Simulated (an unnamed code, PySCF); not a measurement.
Complex: CH2O (SMILES C=O) (first 4 atoms) with GeH4 (SMILES [GeH4]); geometry from B3LYP-D3(BJ)/def2-TZVP, rigid monomers moved along the line of their centres of mass till O2···Ge5 is 4.55 Å.
(charge 0, multiplicity 1):
```xyz
9

C      0.392    -0.276    -0.191
O      0.827     0.520     0.594
H     -0.252    -1.118     0.128
H      0.612    -0.209    -1.273
Ge    -0.429    -0.328     4.887
H     -0.995    -1.303     3.841
H     -0.915     1.095     4.594
H      1.103    -0.389     4.883
H     -0.946    -0.763     6.271
```

Monomers are frozen at their geometry in the pair; levels with a basis set take the counterpoise correction.

Cores are frozen in the correlated methods. Filled d and f shells under p-block atoms count as core. CBS(a, b) extrapolates the correlation energy as X⁻³ and adds the Hartree–Fock energy of set b.

Codes used: unnamed code (Gaussian orbitals); PySCF for the dispersion terms.

PBE/def2-TZVPPD gives -0.33 kcal/mol for the interaction energy.

### Question
Where do these levels fall relative to PBE: PBE-D3(BJ)/def2-TZVPPD, r2SCAN/def2-TZVPPD, PBE0/def2-TZVPPD, wB97M-V/def2-TZVPPD, MP2/CBS(aug-cc-pVDZ, aug-cc-pVTZ), MP2/CBS(aug-cc-pVDZ, aug-cc-pVTZ) + ΔCCSD(T)/aug-cc-pVDZ.

### Answer
Interaction energy at each level minus that of PBE: PBE-D3(BJ)/def2-TZVPPD -0.27; r2SCAN/def2-TZVPPD 0.01; PBE0/def2-TZVPPD 0.03; wB97M-V/def2-TZVPPD -0.19; MP2/CBS(aug-cc-pVDZ, aug-cc-pVTZ) -0.20; MP2/CBS(aug-cc-pVDZ, aug-cc-pVTZ) + ΔCCSD(T)/aug-cc-pVDZ -0.21 kcal/mol. 2 of 6 lie above PBE; the widest gap is to PBE-D3(BJ)/def2-TZVPPD.

The unnamed code is a first-principles code.
